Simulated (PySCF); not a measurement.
31P chemical shifts

Averaged over atoms made equivalent by symmetry, fast rotation or ring inversion, no solvent, relativity neglected, single conformer. PBE0/pcSseg-1 with gauge-including orbitals; structure optimised with GFN2-xTB; PySCF 2.14.

Shieldings were converted by a linear fit to measured shifts: 31P (scatter 18.1 ppm rms vs H3PO4, solution or neat liquid). Occasional misses reach two or three times the rms, and more in compound classes unlike the fitted ones.

Q: Give the 31P shifts of `CCP1(=O)C=C1`, `Cc1coc(N(C)C)p1`, `C[P@](=O)(CO)CC(F)(F)F`.

A: 
```tsv
compound	environment	δ (ppm)
CCP1(=O)C=C1	phosphorus bonded to 3 C, O, in a 3-membered ring	-79.0
Cc1coc(N(C)C)p1	phosphorus bonded to 2 C, in a 5-membered ring	17.8
C[P@](=O)(CO)CC(F)(F)F	phosphorus bonded to 3 C, O	20.0
```

Q: Order these by 31P shift, lowest first.
A. CP(C)(=O)n1cccc1
B. C=CC1=C[P@]1(=O)CC#N
C. C#CP(C)(C)=O
D. N[Si@H](P)O[SiH2][SiH3]
E. C[C@@]1(C#N)C[C@H]1[SiH2]P
F. CN(C)c1cocp1

A: E (-250.0 ppm, phosphorus bonded to Si, 2 H), D (-234.5 ppm, phosphorus bonded to Si, 2 H), B (-80.6 ppm, phosphorus bonded to 3 C, O, in a 3-membered ring), C (-9.1 ppm, phosphorus bonded to 3 C, O), A (15.5 ppm, phosphorus bonded to 2 C, N, O), F (89.2 ppm, phosphorus bonded to 2 C, in a 5-membered ring).

Cost: 9 timed runs behind this (PBE0/pcSseg-1 NMR shielding; inputs of 13 to 19 atoms) needed 14 s to 2.2 min of wall time each (median 46 s), on one thread of various Arm Neoverse and Intel Xeon processors (where recorded). Some hosts were shared with other jobs.
